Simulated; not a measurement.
A nudged elastic band was laid between two geometries of C3H9Al + H4Si (18 atoms, charge 0, multiplicity 1).

The calculation used an electronic-structure code, RKS LDA/6-31G*.

```
movable images  : 7
climbing image  : yes
spring          : 5.0 eV/Å²
optimiser       : quadratic models (default)
start path      : through a guess of the saddle point
force threshold : 0.03 eV/Å
iteration limit : 60
end points      : relaxed
```

Initial state:

```xyz
18
Properties=species:S:1:pos:R:3
Al 0.089 -0.367 0.145
H -0.012 -1.143 1.558
C 1.817 -0.188 -0.755
H 2.129 -1.159 -1.190
H 1.781 0.538 -1.589
H 2.629 0.117 -0.067
C -1.564 0.010 -0.865
H -2.149 -0.936 -0.861
H -2.224 0.726 -0.328
C -1.325 0.470 -2.295
H -2.264 0.634 -2.861
H -0.760 1.425 -2.333
H -0.725 -0.264 -2.867
Si -0.183 2.563 0.782
H 0.738 3.564 1.409
H -0.006 2.538 -0.704
H -1.607 2.819 1.162
H 0.204 1.221 1.388
```

Final state:

```xyz
18
Properties=species:S:1:pos:R:3
Al 0.082 0.720 -0.305
H -0.099 -0.561 1.461
C 1.806 -0.077 -0.774
H 1.733 -1.166 -0.956
H 2.193 0.378 -1.707
H 2.580 0.090 -0.002
C -1.576 -0.043 -1.033
H -1.637 -1.119 -0.767
H -2.472 0.433 -0.588
C -1.596 0.108 -2.552
H -2.489 -0.356 -3.015
H -1.597 1.171 -2.863
H -0.712 -0.363 -3.027
Si 0.088 2.899 0.824
H 0.950 2.919 2.066
H 0.641 3.994 -0.054
H -1.270 3.378 1.272
H -0.057 0.163 1.751
```

Q: Which bonds break or form, and what moves?

A: Bonds broken: Al1–H2, Si14–H18. Bonds formed: Al1–Si14, H2–H18. C3H9Al + H4Si becomes C3H11AlSi + H2.

Q: What energy profile does the band end with?

A: It converged. The highest image is number 4 of 0 to 8, 0.75 eV above the first end and 0.56 eV above the last; the last end lies 0.19 eV above the first. A structure lower than the last end lies on the path between it and the top, so the climb from that side starts below the end, which may itself be a saddle point or a shallow side well. A vibrational analysis at the climbing image gives one clearly imaginary mode, 862i cm⁻¹: a first-order saddle point. The orbitals stay closed-shell, which can raise the energy where a bond breaks towards radicals; this wasn't checked here.

```json
{"image": "0", "path coordinate (Å)": "0.00", "energy (eV)": "0.00", "Al1–H2 (Å)": "1.62", "Si14–H18 (Å)": "1.52", "Al1–Si14 (Å)": "3.01"}
{"image": "1", "path coordinate (Å)": "0.80", "energy (eV)": "0.01", "Al1–H2 (Å)": "1.62", "Si14–H18 (Å)": "1.52", "Al1–Si14 (Å)": "3.01"}
{"image": "2", "path coordinate (Å)": "1.60", "energy (eV)": "0.03", "Al1–H2 (Å)": "1.62", "Si14–H18 (Å)": "1.52", "Al1–Si14 (Å)": "3.04"}
{"image": "3", "path coordinate (Å)": "2.39", "energy (eV)": "0.13", "Al1–H2 (Å)": "1.62", "Si14–H18 (Å)": "1.54", "Al1–Si14 (Å)": "2.96"}
{"image": "4", "path coordinate (Å)": "3.19", "energy (eV)": "0.75", "Al1–H2 (Å)": "1.74", "Si14–H18 (Å)": "1.90", "Al1–Si14 (Å)": "2.60"}
{"image": "5", "path coordinate (Å)": "4.14", "energy (eV)": "0.23", "Al1–H2 (Å)": "2.13", "Si14–H18 (Å)": "2.67", "Al1–Si14 (Å)": "2.44"}
{"image": "6", "path coordinate (Å)": "5.08", "energy (eV)": "0.18", "Al1–H2 (Å)": "2.18", "Si14–H18 (Å)": "2.93", "Al1–Si14 (Å)": "2.45"}
{"image": "7", "path coordinate (Å)": "6.03", "energy (eV)": "0.19", "Al1–H2 (Å)": "2.18", "Si14–H18 (Å)": "2.92", "Al1–Si14 (Å)": "2.45"}
{"image": "8", "path coordinate (Å)": "6.97", "energy (eV)": "0.19", "Al1–H2 (Å)": "2.19", "Si14–H18 (Å)": "2.89", "Al1–Si14 (Å)": "2.45"}
```

Q: What is the geometry of the highest image?

A: 
```xyz
18
Properties=species:S:1:pos:R:3
Al 0.145 0.012 -0.114
H -0.110 -0.313 1.573
C 2.030 -0.278 -0.515
H 2.250 -1.349 -0.673
H 2.341 0.265 -1.427
H 2.665 0.075 0.318
C -1.557 -0.229 -1.058
H -1.679 -1.303 -1.302
H -2.373 0.006 -0.345
C -1.684 0.618 -2.317
H -2.652 0.461 -2.833
H -1.606 1.700 -2.096
H -0.889 0.389 -3.054
Si -0.034 2.510 0.572
H 1.032 3.165 1.407
H 0.143 3.025 -0.839
H -1.372 3.014 1.041
H -0.084 0.802 1.395
```

The run took 9.6 min on 2 threads of Intel(R) Xeon(R) Processor @ 2.50GHz (Skylake/Cascade Lake) (shared host), peak memory 0.18 GiB.
